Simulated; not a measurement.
Ideal-gas functions of H5InN2O, SMILES `[NH2][In]([NH2])[OH]` at 400 K and 1 bar, from a frequency run at PBE0-D4/def2-TZVP.

Molar mass 163.87 g/mol, point group C1 (symmetry number 1), electronic degeneracy 1, moments of inertia 98.701, 113.359, 210.565 u Å². Harmonic wavenumbers (cm⁻¹, unscaled): 111, 126, 148, 198, 262, 267, 430, 452, 591, 603, 625, 750, 808, 816, 1553, 1563, 3560, 3563, 3660, 3664, 3901.

Use S(trans) = R[1.5 ln M + 2.5 ln T − 1.1517]; rotational temperatures θ = 24.2544 K / I; S(rot) = R[ln(√π/σ · √(T³/θAθBθC)) + 1.5]; for each mode x = 1.438777 ν̃/T, S = R[x/(eˣ − 1) − ln(1 − e⁻ˣ)] and H = RT x/(eˣ − 1); 1 cm⁻¹ = 0.0119627 kJ/mol; R = 8.31446 J/(mol·K).

Problem. By hand: the entropy, in J/(mol·K).

Solution. Translation 178.6. Rotation: θ = 0.2457, 0.214, 0.1152 K, giving 113.2. Vibration, mode by mode: 16.00, 14.97, 13.65, 11.31, 9.11, 8.96, 5.47, 5.13, 3.45, 3.34, 3.13, 2.20, 1.87, 1.82, 0.21, 0.20, 0.00, 0.00, 0.00, 0.00, 0.00, in all 100.8. Electronic 0.0. Sum 392.6 J/(mol·K).

Problem. By hand: H − E and G − E in kJ/mol, counted from the electronic energy.

Solution. Zero-point energy ½ × 27651 × 0.0119627 = 165.4; thermal vibration 21.5; translation, rotation and pV give 4 RT = 13.3. H − E = 200.2 kJ/mol, and G − E = 200.2 − 400 × 392.6/1000 = 43.2 kJ/mol.

Vibration gives 26 % of the entropy, 44.6 J/(mol·K) of it from the modes under 150 cm⁻¹: soft modes count most, and the harmonic formula is weakest for them. The sum counts one conformer and one mirror image; others add a mixing term.

Wall times of runs on this molecule (9 atoms): PBE0-D4/def2-TZVP relaxation, 1.9 min; PBE0-D4/def2-TZVP vibrational analysis, 7.2 min. They ran on 4 threads of AMD EPYC. The hosts were shared with other jobs. The program was a development build.
